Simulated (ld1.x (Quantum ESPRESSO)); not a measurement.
**Logarithmic derivatives: curium (Cm), PAW**

ld1.x (Quantum ESPRESSO) 7.5 input, shortened:

```
&input
   title='Cm', zed=96., rel=1, dft='PZ', iswitch=3,
   config='[Rn] 5f7 6d1 7s0.5 7p0'
 /
 &inputp
   pseudotype=3, lpaw=.true., tm=.true., lloc=-1, rcloc=2.35,
   nlcc=.false.,
   which_augfun='BESSEL', rmatch_augfun=0.50
 /
8
6S  1  0   2.00   0.00  2.05  2.40  0.0
7S  2  0   0.50   0.00  2.05  2.40  0.0
6P  2  1   6.00   0.00  2.80  3.00  0.0
7P  3  1   0.00   0.00  2.80  3.00  0.0
6D  3  2   1.00   0.00  2.65  3.60  0.0
6D  3  2   0.00  -0.30  2.65  3.60  0.0
5F  4  3   7.00   0.00  0.70  0.95  0.0
5F  4  3   0.00  -0.90  0.70  0.95  0.0
 &test
   configts(1)='5f7 6s2 6p6 6d1 7s0.5 7p0'
 /
```

The phase is arctan(r·u′/u) with u = r·R(r), unwrapped; energies in Ry, scanned from -7 to 5 Ry. A pole is an energy at which the radial function vanishes at the test radius. The pseudo phase is shifted by a multiple of π to meet the all-electron one at the reference energy, and phase errors are pseudo minus all-electron; the curves can meet again beyond the range given. Levels narrower than the energy grid can be missing from the lists of poles.

```json
{"channel": "s", "radius (bohr)": "3.92", "reference energy (Ry)": "-0.97", "poles, all-electron": "-0.32, 3.75", "poles, pseudo": "-0.32, 3.76", "unbroken range about the reference energy with phases within 0.05 rad": "the whole range", "phase error 1 Ry above the reference energy (rad)": "+0.000"}
{"channel": "p", "radius (bohr)": "3.92", "reference energy (Ry)": "-0.59", "poles, all-electron": "-2.64, 0.73", "poles, pseudo": "-3.25, -2.64, 0.67", "unbroken range about the reference energy with phases within 0.05 rad": "-3.2 to 1.7", "phase error 1 Ry above the reference energy (rad)": "-0.009"}
{"channel": "d", "radius (bohr)": "3.92", "reference energy (Ry)": "-0.84", "poles, all-electron": "-0.60, 2.41", "poles, pseudo": "-4.63, -0.60, 1.40", "unbroken range about the reference energy with phases within 0.05 rad": "-4.4 to 0.3", "phase error 1 Ry above the reference energy (rad)": "-0.016"}
{"channel": "f", "radius (bohr)": "3.92", "reference energy (Ry)": "-1.25", "poles, all-electron": "-1.24, 1.33, 4.93", "poles, pseudo": "-1.24, 1.33, 4.98", "unbroken range about the reference energy with phases within 0.05 rad": "the whole range", "phase error 1 Ry above the reference energy (rad)": "-0.000"}
```

The ghost test of this file was not conclusive. Its overlap operator is not positive definite in a basis up to 400 Ry (lowest eigenvalue p -0.27, d -0.69), so the file is unfit for use: the generalised eigenproblem breaks down once the basis is large enough, and its test numbers describe a broken file.

Phases in the d channel:

| E (Ry) | all-electron | pseudo |
| --- | --- | --- |
| -7.00 | 1.469 | 4.613 |
| -6.74 | 1.467 | 4.612 |
| -6.48 | 1.465 | 4.610 |
| -6.22 | 1.462 | 4.608 |
| -5.96 | 1.460 | 4.607 |
| -5.70 | 1.457 | 4.606 |
| -5.44 | 1.454 | 4.606 |
| -5.18 | 1.450 | 4.609 |
| -4.92 | 1.446 | 4.623 |
| -4.66 | 1.442 | 1.798 |
| -4.40 | 1.438 | 1.389 |
| -4.14 | 1.433 | 1.408 |
| -3.88 | 1.427 | 1.410 |
| -3.62 | 1.421 | 1.407 |
| -3.36 | 1.413 | 1.402 |
| -3.10 | 1.404 | 1.394 |
| -2.84 | 1.394 | 1.385 |
| -2.58 | 1.381 | 1.373 |
| -2.32 | 1.365 | 1.357 |
| -2.06 | 1.343 | 1.336 |
| -1.80 | 1.312 | 1.304 |
| -1.54 | 1.259 | 1.252 |
| -1.28 | 1.142 | 1.136 |
| -1.02 | 0.563 | 0.556 |
| -0.76 | -1.353 | -1.353 |
| -0.50 | -1.636 | -1.636 |
| -0.24 | -1.752 | -1.752 |
| 0.02 | -1.863 | -1.867 |
| 0.28 | -2.038 | -2.082 |
| 0.54 | -2.485 | -2.941 |
| 0.80 | -3.617 | -4.259 |
| 1.06 | -4.257 | -4.567 |
| 1.32 | -4.470 | -4.687 |
| 1.58 | -4.570 | -4.761 |
| 1.84 | -4.631 | -4.822 |
| 2.10 | -4.673 | -4.885 |
| 2.36 | -4.706 | -4.963 |
| 2.62 | -4.735 | -5.080 |
| 2.88 | -4.763 | -5.296 |
| 3.14 | -4.792 | -5.782 |
| 3.40 | -4.826 | -6.641 |
| 3.66 | -4.872 | -7.193 |
| 3.92 | -4.941 | -7.431 |
| 4.18 | -5.073 | -7.550 |
| 4.44 | -5.442 | -7.621 |
| 4.70 | -6.659 | -7.669 |
| 4.96 | -7.385 | -7.703 |

Cost: the calculation behind this took 1.5 s of wall time on one thread (processor not recorded).
